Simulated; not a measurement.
Db IV, configuration [Rn] 5f13.5 6d2 7p0.5 (fractional occupations, a model configuration). All-electron calculation, scalar-relativistic Kohn-Sham, LDA (Slater exchange, Perdew-Wang correlation), spin-polarised, spherical densities, finite nucleus; open shells are filled with parallel spins first (spin-orbit coupling, left out, can overturn this in heavy ions); Fermi nuclear charge, rms radius 5.96 fm (estimated from 0.836 A^(1/3) + 0.57 fm). Program: a radial shooting solver on a logarithmic mesh with Libxc functionals.

X-ray form factor f0, the Fourier transform of the density (f0(0) = 102):

| sin(theta)/lambda (1/angstrom) | f0 (electrons) |
|---|---|
| 0.05 | 101.019 |
| 0.1 | 98.324 |
| 0.15 | 94.461 |
| 0.2 | 89.962 |
| 0.25 | 85.209 |
| 0.3 | 80.460 |
| 0.4 | 71.600 |
| 0.5 | 64.042 |
| 0.6 | 57.787 |
| 0.8 | 48.242 |
| 1 | 41.343 |
| 1.25 | 34.969 |
| 1.5 | 29.978 |
| 2 | 22.146 |

The calculation behind this needed 0.38 s on one thread (processor not recorded).
